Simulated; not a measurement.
Relaxation of isotetrasilane (intended: SMILES [SiH3][SiH]([SiH3])[SiH3]; torsions set: Si1-Si2-Si3-H9 = 120 deg, Si1-Si2-Si4-H12 = 180 deg). Method: PBE0-D3(BJ)/def2-TZVP, restricted as run.

Input:
```yaml
crystal:
  periodic: [false, false, false]
  atoms:
    - { symbol: Si, position_ang: [-0.0009, 2.09, -0.7579] }
    - { symbol: Si, position_ang: [0.0486, 0.1562, 0.5384] }
    - { symbol: Si, position_ang: [1.9199, -1.1542, 0.0888] }
    - { symbol: Si, position_ang: [-1.9494, -1.0277, 0.4197] }
    - { symbol: H, position_ang: [1.2177, 2.8956, -0.6594] }
    - { symbol: H, position_ang: [-0.1558, 1.7471, -2.1742] }
    - { symbol: H, position_ang: [-1.1106, 2.9882, -0.4283] }
    - { symbol: H, position_ang: [0.1865, 0.6045, 1.9462] }
    - { symbol: H, position_ang: [2.7792, -1.3633, 1.257] }
    - { symbol: H, position_ang: [2.7575, -0.513, -0.9283] }
    - { symbol: H, position_ang: [1.595, -2.4866, -0.426] }
    - { symbol: H, position_ang: [-1.9564, -2.2523, 1.2233] }
    - { symbol: H, position_ang: [-3.1098, -0.2486, 0.8616] }
    - { symbol: H, position_ang: [-2.2219, -1.4363, -0.9609] }
basis:
  gaussian: { orbitals: def2-TZVP }
hamiltonian:
  xc: pbe0
  dispersion: d3bj
magnetization:
  spin_polarized: false
relax:
  f_tol: 0.004
  max_steps: 150
  escape_saddle: false
```

Output:

```
[...]
relax step  18: F+E_penalty+E_count = -31661.00876351 eV  Δ(F+E_penalty+E_count) = -5.381e-4 eV  max|allowed force component| = 2.854e-2 eV/Å  Δτ_max = 0.0589 Å  (24 SCF iters, accepted)
these checks for a lower state are left out or cut short: starts, cluster_reference, orbital_swaps, neighbouring_geometries, increment
integrals: 0.16 GiB planned
1512 factors; their error is unknown
mean field: 1.36 GiB planned
mean field -31660.65784053 eV, -1163.5077152748 hartree, gradient 8.7e-5 eV, S^2 0.000000; 0 other end points of the search recorded, 0 dependent functions left out
the calculation of the forces begins
reference -31660.65788601 eV, -1163.5077169463 hartree; 33, 33 occupied and 175, 175 virtual orbitals, 1512 factors
relax step  19: F+E_penalty+E_count = -31661.00908323 eV  Δ(F+E_penalty+E_count) = -3.197e-4 eV  max|allowed force component| = 2.915e-2 eV/Å  Δτ_max = 0.0331 Å  (23 SCF iters, accepted)
these checks for a lower state are left out or cut short: starts, cluster_reference, orbital_swaps, neighbouring_geometries, increment
integrals: 0.16 GiB planned
1512 factors; their error is unknown
mean field: 1.36 GiB planned
mean field evaluation 128: about -31660.6580 eV, gradient 8.6e-5 eV
mean field -31660.65800774 eV, -1163.5077214198 hartree, gradient 8.6e-5 eV, S^2 0.000000; 0 other end points of the search recorded, 0 dependent functions left out
the calculation of the forces begins
reference -31660.65805324 eV, -1163.5077230916 hartree; 33, 33 occupied and 175, 175 virtual orbitals, 1512 factors
relax step  20: F+E_penalty+E_count = -31661.00920624 eV  Δ(F+E_penalty+E_count) = -1.230e-4 eV  max|allowed force component| = 1.547e-2 eV/Å  Δτ_max = 0.0154 Å  (24 SCF iters, accepted)
these checks for a lower state are left out or cut short: starts, cluster_reference, orbital_swaps, neighbouring_geometries, increment
integrals: 0.16 GiB planned
1512 factors; their error is unknown
mean field: 1.36 GiB planned
mean field -31660.65818508 eV, -1163.5077279367 hartree, gradient 8.6e-5 eV, S^2 0.000000; 0 other end points of the search recorded, 0 dependent functions left out
the calculation of the forces begins
reference -31660.65823058 eV, -1163.5077296088 hartree; 33, 33 occupied and 175, 175 virtual orbitals, 1512 factors
relax step  21: F+E_penalty+E_count = -31661.00927997 eV  Δ(F+E_penalty+E_count) = -7.373e-5 eV  max|allowed force component| = 4.280e-3 eV/Å  Δτ_max = 0.0222 Å  (23 SCF iters, accepted)
these checks for a lower state are left out or cut short: starts, cluster_reference, orbital_swaps, neighbouring_geometries, increment
integrals: 0.16 GiB planned
1512 factors; their error is unknown
mean field: 1.36 GiB planned
mean field -31660.65830389 eV, -1163.5077323028 hartree, gradient 8.6e-5 eV, S^2 0.000000; 0 other end points of the search recorded, 0 dependent functions left out
the calculation of the forces begins
reference -31660.65834939 eV, -1163.5077339750 hartree; 33, 33 occupied and 175, 175 virtual orbitals, 1512 factors
relax step  22: F+E_penalty+E_count = -31661.00930804 eV  Δ(F+E_penalty+E_count) = -2.806e-5 eV  max|allowed force component| = 3.734e-3 eV/Å  Δτ_max = 0.0160 Å  (24 SCF iters, accepted)
these checks for a lower state are left out or cut short: starts, cluster_reference, orbital_swaps, neighbouring_geometries, increment
integrals: 0.16 GiB planned
1512 factors; their error is unknown
mean field: 1.36 GiB planned
mean field -31660.65841450 eV, -1163.5077363680 hartree, gradient 1.0e-5 eV, S^2 0.000000; 0 other end points of the search recorded, 0 dependent functions left out
the calculation of the forces begins
reference -31660.65846001 eV, -1163.5077380402 hartree; 33, 33 occupied and 175, 175 virtual orbitals, 1512 factors
relax step  23: F+E_penalty+E_count = -31661.00932673 eV  Δ(F+E_penalty+E_count) = -1.869e-5 eV  max|allowed force component| = 4.761e-3 eV/Å  Δτ_max = 0.0097 Å  (22 SCF iters, accepted)
these checks for a lower state are left out or cut short: starts, cluster_reference, orbital_swaps, neighbouring_geometries, increment
integrals: 0.16 GiB planned
1512 factors; their error is unknown
mean field: 1.36 GiB planned
mean field -31660.65851153 eV, -1163.5077399336 hartree, gradient 2.5e-5 eV, S^2 0.000000; 0 other end points of the search recorded, 0 dependent functions left out
the calculation of the forces begins
reference -31660.65855704 eV, -1163.5077416062 hartree; 33, 33 occupied and 175, 175 virtual orbitals, 1512 factors
relax step  24: F+E_penalty+E_count = -31661.00934828 eV  Δ(F+E_penalty+E_count) = -2.155e-5 eV  max|allowed force component| = 4.188e-3 eV/Å  Δτ_max = 0.0090 Å  (21 SCF iters, accepted)
these checks for a lower state are left out or cut short: starts, cluster_reference, orbital_swaps, neighbouring_geometries, increment
integrals: 0.16 GiB planned
1512 factors; their error is unknown
mean field: 1.36 GiB planned
mean field -31660.65853221 eV, -1163.5077406937 hartree, gradient 8.6e-5 eV, S^2 0.000000; 0 other end points of the search recorded, 0 dependent functions left out
the calculation of the forces begins
reference -31660.65857773 eV, -1163.5077423665 hartree; 33, 33 occupied and 175, 175 virtual orbitals, 1512 factors
relax step  25: F+E_penalty+E_count = -31661.00936168 eV  Δ(F+E_penalty+E_count) = -1.340e-5 eV  max|allowed force component| = 5.425e-3 eV/Å  Δτ_max = 0.0122 Å  (24 SCF iters, accepted)
these checks for a lower state are left out or cut short: starts, cluster_reference, orbital_swaps, neighbouring_geometries, increment
integrals: 0.16 GiB planned
1512 factors; their error is unknown
mean field: 1.36 GiB planned
mean field evaluation 160: about -31660.6585 eV, gradient 1.6e-5 eV
mean field -31660.65851469 eV, -1163.5077400499 hartree, gradient 1.6e-5 eV, S^2 0.000000; 0 other end points of the search recorded, 0 dependent functions left out
the calculation of the forces begins
reference -31660.65856022 eV, -1163.5077417228 hartree; 33, 33 occupied and 175, 175 virtual orbitals, 1512 factors
relax step  26: F+E_penalty+E_count = -31661.00936910 eV  Δ(F+E_penalty+E_count) = -7.422e-6 eV  max|allowed force component| = 4.324e-3 eV/Å  Δτ_max = 0.0072 Å  (21 SCF iters, accepted)
these checks for a lower state are left out or cut short: starts, cluster_reference, orbital_swaps, neighbouring_geometries, increment
integrals: 0.16 GiB planned
1512 factors; their error is unknown
mean field: 1.36 GiB planned
mean field -31660.65850141 eV, -1163.5077395618 hartree, gradient 6.1e-5 eV, S^2 0.000000; 0 other end points of the search recorded, 0 dependent functions left out
the calculation of the forces begins
reference -31660.65854693 eV, -1163.5077412347 hartree; 33, 33 occupied and 175, 175 virtual orbitals, 1512 factors
relax step  27: F+E_penalty+E_count = -31661.00937406 eV  Δ(F+E_penalty+E_count) = -4.956e-6 eV  max|allowed force component| = 2.041e-3 eV/Å  Δτ_max = 0.0021 Å  (19 SCF iters, accepted)
integrals: 0.16 GiB planned
1512 factors; their error is unknown
mean field: 1.36 GiB planned
mean field -31660.65850141 eV, -1163.5077395618 hartree, gradient 6.1e-5 eV, S^2 0.000000; 1 other end points of the search recorded, 0 dependent functions left out
the calculation of the forces begins
reference -31660.65854693 eV, -1163.5077412347 hartree; 33, 33 occupied and 175, 175 virtual orbitals, 1512 factors
Total energy: -31661.00941958 eV, -1163.5206355665 hartree
Atom 0 at    -0.077432     2.011465    -0.905055 Å, force     0.000092     0.000903    -0.001734 eV/Å
Atom 1 at     0.092450     0.247683     0.618898 Å, force     0.000084     0.001549     0.001372 eV/Å
Atom 2 at     1.908749    -1.107733     0.048145 Å, force     0.002041    -0.001403    -0.002018 eV/Å
Atom 3 at    -1.873398    -1.015579     0.578514 Å, force    -0.000931    -0.001218    -0.000414 eV/Å
Atom 4 at     1.163070     2.832840    -0.902419 Å, force    -0.001115    -0.000826     0.000029 eV/Å
Atom 5 at    -0.278036     1.457894    -2.271522 Å, force     0.000019     0.000457     0.001403 eV/Å
Atom 6 at    -1.232916     2.887864    -0.572954 Å, force     0.001039    -0.001109     0.000092 eV/Å
Atom 7 at     0.298341     0.797908     1.990872 Å, force    -0.000236    -0.000014     0.000037 eV/Å
Atom 8 at     2.040637    -2.243450     1.000058 Å, force    -0.000616     0.000729    -0.000217 eV/Å
Atom 9 at     3.174569    -0.325951     0.057032 Å, force    -0.001607    -0.000492     0.000201 eV/Å
Atom 10 at     1.698208    -1.655556    -1.319140 Å, force    -0.000057     0.000588     0.001265 eV/Å
Atom 11 at    -1.789671    -2.153759     1.532982 Å, force    -0.000079     0.000950    -0.000749 eV/Å
Atom 12 at    -3.048108    -0.175689     0.936432 Å, force     0.001003    -0.000606    -0.000447 eV/Å
Atom 13 at    -2.076863    -1.558335    -0.791843 Å, force     0.000363     0.000493     0.001180 eV/Å
Dipole moment:     0.004182     0.011773     0.029863 e Å
```

Vibrations at the relaxed geometry, end of the output:

```
Atom 6 at    -1.232916     2.887864    -0.572954 Å, force     0.001034    -0.001114     0.000089 eV/Å
Atom 7 at     0.298341     0.797908     1.990872 Å, force    -0.000235    -0.000012     0.000037 eV/Å
Atom 8 at     2.040637    -2.243450     1.000058 Å, force    -0.000615     0.000725    -0.000222 eV/Å
Atom 9 at     3.174569    -0.325951     0.057031 Å, force    -0.001606    -0.000487     0.000203 eV/Å
Atom 10 at     1.698208    -1.655556    -1.319139 Å, force    -0.000057     0.000588     0.001263 eV/Å
Atom 11 at    -1.789671    -2.153759     1.532982 Å, force    -0.000091     0.000945    -0.000751 eV/Å
Atom 12 at    -3.048109    -0.175689     0.936433 Å, force     0.001008    -0.000607    -0.000447 eV/Å
Atom 13 at    -2.076863    -1.558336    -0.791843 Å, force     0.000386     0.000509     0.001162 eV/Å
Dipole moment:     0.004180     0.011773     0.029862 e Å
Vibrations: 75.21 82.97 83.05 93.39 93.50 104.66 351.69 419.13 419.18 449.98 450.09 456.71 565.59 567.56 567.62 696.84 696.93 860.21 860.24 899.81 932.68 936.36 936.37 939.45 939.46 941.98 2190.40 2211.62 2211.67 2216.64 2223.14 2223.53 2223.61 2225.79 2225.87 2228.65 cm⁻¹, zero-point energy 2.269008 eV
```

Outcome: the intended bonds are there; minimum. Bonds are judged by distance (1.2 times the sum of covalent radii, 1.32 for bridging hydrogen, 1.5 where pieces are held stiffly; atoms across a flat four-ring of two O, N, S or halogen bridges, and doubly bridged s-block atoms, are not joined).
